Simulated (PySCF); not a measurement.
Isomers of C5H14OSi3, mass 174.035 u with the commonest isotopes. Method: PBE0/pcSseg-1 in PySCF (dipole) on a GFN2-xTB geometry, gas phase. One conformer each, none proved a minimum here; rigid rotors.

Problem. Order these by rotational constant B, smallest first.
A. `[CH2:1]=[CH:2][Si@@H:3]([SiH2:4][O:5][SiH3:6])[CH:7]1[CH2:8][CH2:9]1` with C1–C2–Si3–Si4 98°, C2–Si3–Si4–O5 -172°, Si3–Si4–O5–Si6 41°, C2–Si3–C7–C8 -154°
B. `[CH:1]#[C:2][SiH2:3][SiH2:4][O:5][Si:6]([CH3:7])([CH3:8])[CH3:9]` with C2–Si3–Si4–O5 76°, Si3–Si4–O5–Si6 -29°
C. `[CH:1]#[C:2][Si@@H:3]([CH2:4][CH3:5])[O:6][SiH2:7][SiH2:8][CH3:9]` with C2–Si3–C4–C5 174°, C2–Si3–O6–Si7 -59°, Si3–O6–Si7–Si8 35°, O6–Si7–Si8–C9 169°
D. `[CH2:1]=[C:2]([CH3:3])[SiH2:4][O:5][SiH:6]1[CH2:7][SiH2:8][CH2:9]1` with C1–C2–Si4–O5 6°, C2–Si4–O5–Si6 78°, Si4–O5–Si6–C7 -33°, O5–Si6–C7–Si8 105°, Si6–C7–Si8–C9 8°, C7–Si8–C9–Si6 -8°, O5–Si6–C9–Si8 -107°

Solution. D (546.0 MHz), C (561.0 MHz), B (581.3 MHz), A (609.9 MHz).

Problem. Order these by radius of gyration √(Σ m r²/M), smallest first.
A. `[CH2:1]=[C:2]([CH3:3])[SiH2:4][O:5][SiH:6]1[CH2:7][SiH2:8][CH2:9]1` with C1–C2–Si4–O5 6°, C2–Si4–O5–Si6 78°, Si4–O5–Si6–C7 -33°, O5–Si6–C7–Si8 105°, Si6–C7–Si8–C9 8°, C7–Si8–C9–Si6 -8°, O5–Si6–C9–Si8 -107°
B. `[CH2:1]=[CH:2][Si@@H:3]([SiH2:4][O:5][SiH3:6])[CH:7]1[CH2:8][CH2:9]1` with C1–C2–Si3–Si4 98°, C2–Si3–Si4–O5 -172°, Si3–Si4–O5–Si6 41°, C2–Si3–C7–C8 -154°
C. `[CH:1]#[C:2][Si@@H:3]([CH2:4][CH3:5])[O:6][SiH2:7][SiH2:8][CH3:9]` with C2–Si3–C4–C5 174°, C2–Si3–O6–Si7 -59°, Si3–O6–Si7–Si8 35°, O6–Si7–Si8–C9 169°
D. `[CH:1]#[C:2][SiH2:3][SiH2:4][O:5][Si:6]([CH3:7])([CH3:8])[CH3:9]` with C2–Si3–Si4–O5 76°, Si3–Si4–O5–Si6 -29°

Solution. A (2.513 Å), D (2.542 Å), B (2.580 Å), C (2.643 Å).

Problem. Order these by out-of-plane moment Σ m c² = (Ia + Ib − Ic)/2, largest first.
A. `[SiH3:1]/[CH:2]=[CH:3]/[Si@@H:4]([O:5][SiH3:6])[CH:7]1[CH2:8][CH2:9]1` with C2–C3–Si4–O5 -2°, C3–Si4–O5–Si6 52°, C3–Si4–C7–C8 -142°
B. `[CH2:1]=[C:2]([CH3:3])[SiH2:4][O:5][SiH:6]1[CH2:7][SiH2:8][CH2:9]1` with C1–C2–Si4–O5 6°, C2–Si4–O5–Si6 78°, Si4–O5–Si6–C7 -33°, O5–Si6–C7–Si8 105°, Si6–C7–Si8–C9 8°, C7–Si8–C9–Si6 -8°, O5–Si6–C9–Si8 -107°
C. `[CH2:1]=[CH:2][Si@@H:3]([SiH2:4][O:5][SiH3:6])[CH:7]1[CH2:8][CH2:9]1` with C1–C2–Si3–Si4 98°, C2–Si3–Si4–O5 -172°, Si3–Si4–O5–Si6 41°, C2–Si3–C7–C8 -154°
D. `[CH:1]#[C:2][SiH2:3][SiH2:4][O:5][Si:6]([CH3:7])([CH3:8])[CH3:9]` with C2–Si3–Si4–O5 76°, Si3–Si4–O5–Si6 -29°
E. `[CH:1]#[C:2][Si@@H:3]([CH2:4][CH3:5])[O:6][SiH2:7][SiH2:8][CH3:9]` with C2–Si3–C4–C5 174°, C2–Si3–O6–Si7 -59°, Si3–O6–Si7–Si8 35°, O6–Si7–Si8–C9 169°

Solution. D (119.89 u·Å²), B (116.64 u·Å²), A (96.42 u·Å²), E (91.38 u·Å²), C (83.62 u·Å²).

```json
{"SMILES": "C#C[Si@@H](CC)O[SiH2][SiH2]C", "point group": "C1", "Ia (u·Å²)": "406.13", "Ib (u·Å²)": "900.85", "Ic (u·Å²)": "1124.21", "κ": "-0.72", "μa (D)": "0.60", "μb (D)": "0.13", "μc (D)": "0.88"}
{"SMILES": "C=C[Si@@H]([SiH2]O[SiH3])C1CC1", "point group": "C1", "Ia (u·Å²)": "413.55", "Ib (u·Å²)": "828.61", "Ic (u·Å²)": "1074.93", "κ": "-0.63", "μa (D)": "0.57", "μb (D)": "0.35", "μc (D)": "0.29"}
{"SMILES": "C=C(C)[SiH2]O[SiH]1C[SiH2]C1", "point group": "C1", "Ia (u·Å²)": "290.41", "Ib (u·Å²)": "925.57", "Ic (u·Å²)": "982.69", "κ": "-0.95", "μa (D)": "0.26", "μb (D)": "0.78", "μc (D)": "0.08"}
{"SMILES": "[SiH3]/C=C/[Si@@H](O[SiH3])C1CC1", "point group": "C1", "Ia (u·Å²)": "410.86", "Ib (u·Å²)": "924.20", "Ic (u·Å²)": "1142.24", "κ": "-0.73", "μa (D)": "0.36", "μb (D)": "0.52", "μc (D)": "0.61"}
{"SMILES": "C#C[SiH2][SiH2]O[Si](C)(C)C", "point group": "C1", "Ia (u·Å²)": "374.67", "Ib (u·Å²)": "869.43", "Ic (u·Å²)": "1004.31", "κ": "-0.82", "μa (D)": "0.34", "μb (D)": "0.60", "μc (D)": "0.12"}
```

Run times: 5 timed runs behind this (PBE0/pcSseg-1 NMR shielding; inputs of 23 atoms) took 1.9 to 2.3 min of wall time each (median 2.2 min), on one thread of Arm Neoverse N1. The hosts were shared with other jobs, which can slow a run.
